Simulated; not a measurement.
Isolated molecules relaxed with PBE0-D4/def2-TZVP; ΔE leaves out vibrations. CCSD(T)/CBS adds triple-zeta CCSD(T) − MP2 to the extrapolated MP2 energy (def2 sets, frozen cores). This one scheme is used for every species. DFT in def2-TZVPP. B3LYP here is the variant with VWN-RPA as its local correlation; programs differ in this. Each species was taken in one conformer, which may not be the lowest.

Reaction (ligand exchange at the Si–O bond): `N[SiH2]OC=O` + `N[SiH](N)O` → `N[SiH2]N[SiH](N)O` + `O=CO`

| level | ΔE (kJ/mol) | difference from CCSD(T)/CBS |
| --- | --- | --- |
| PBE-D4 | 7.9 | -11.4 |
| r2SCAN-D4 | 15.5 | -3.8 |
| PBE0-D4 | 10.6 | -8.7 |
| B3LYP-D4 | 15.7 | -3.6 |
| ωB97X-V | 18.8 | -0.5 |
| ωB97M-V | 17.7 | -1.6 |
| B2PLYP | 22.4 | 3.1 |
| PBE | 13.6 | -5.7 |
| r2SCAN | 17.3 | -2.0 |
| B3LYP | 24.7 | 5.4 |
| HF/def2-TZVPP | 36.6 | 17.3 |
| CCSD/def2-TZVPP | 20.7 | 1.4 |
| CCSD(T)/def2-TZVPP | 17.4 | -1.9 |
| MP2/def2-QZVPP | 18.8 | -0.5 |
| HF/CBS(def2) | 38.2 | 18.9 |
| CCSD/CBS(def2) | 22.6 | 3.3 |
| CCSD(T)/CBS | 19.3 | 0 |

Largest T1 diagnostic among the species: 0.016.

In def2-TZVPP, CCSD(T) changes the Hartree–Fock value by −19.2 kJ/mol (the triples alone add −3.3 kJ/mol) and MP2 changes it by −19.3 kJ/mol. The D4 term adds −9.0 kJ/mol with B3LYP and −5.2 kJ/mol with PBE0; it sums over pairs of atoms, weighted by their polarisabilities, and B3LYP, whose exchange is more repulsive, gets the larger term.

CCSD(T)/CBS has its own doubt, a few kJ/mol and more with outer-core shells, so smaller differences from it don't rank the levels.

Wall times of runs on species here (5 to 15 atoms): PBE0-D4/def2-TZVPP single point (4 runs), 1.4 to 3.6 s each on 2 to 4 threads, plus one NVIDIA H100 GPU for one of the runs; CCSD(T)/def2-QZVPP single point, 8 min on 2 threads. They ran on various AMD EPYC and Intel Xeon processors (where recorded). Some hosts and some GPUs were shared, and the program was a development build.
